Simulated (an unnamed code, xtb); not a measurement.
One start relaxed at several levels (xtb for GFN2-xTB, else the unnamed code in def2-TZVP; the unnamed code runs unrestricted): [Si3]+, start arrangement: zigzag chain.

```xyz
3

Si    -0.5820    -1.5499    -1.0907
Si    -0.0394     0.5488    -0.5038
Si     0.6214     1.0011     1.5945
```
Charge +1, spin multiplicity 2.

Bonds are judged by distance (1.2 times the sum of covalent radii, 1.32 for bridging hydrogen, 1.5 where pieces are held stiffly; atoms across a flat four-ring of two O, N, S or halogen bridges, and doubly bridged s-block atoms, are not joined).

The multiplicity alone is fixed; the levels may sit in different spatial states.

```csv
level,first stationary point,lowering from it (kcal/mol),final structure,point group,Si–Si bonds (Å),lowest mode (cm⁻¹),"rough cost (core-s, shared machine)"
GFN2-xTB,minimum,0.0,network as at the start; a bent chain Si–Si–Si,C2v,2.223,106,-
PBE0-D3(BJ),minimum,0.0,[?],C2v,[?],[?],200
```

Q: Estimate the withheld PBE0-D3(BJ) entries.

A: 
- PBE0-D3(BJ), final structure: planar, 3 bonds (3 Si with 2 neighbours)
- PBE0-D3(BJ), Si–Si bonds (Å): 2.243 to 2.421
- PBE0-D3(BJ), lowest mode (cm⁻¹): 254

The multiplicity was held at 2; other spin states were not compared, and one may lie lower.
GFN2-xTB: This xTB method has no spin polarisation; the multiplicity only sets the occupations.
PBE0-D3(BJ): <S²> is 1.37 against 0.75 for a pure state, so the energy is that of a mixture of spin states.
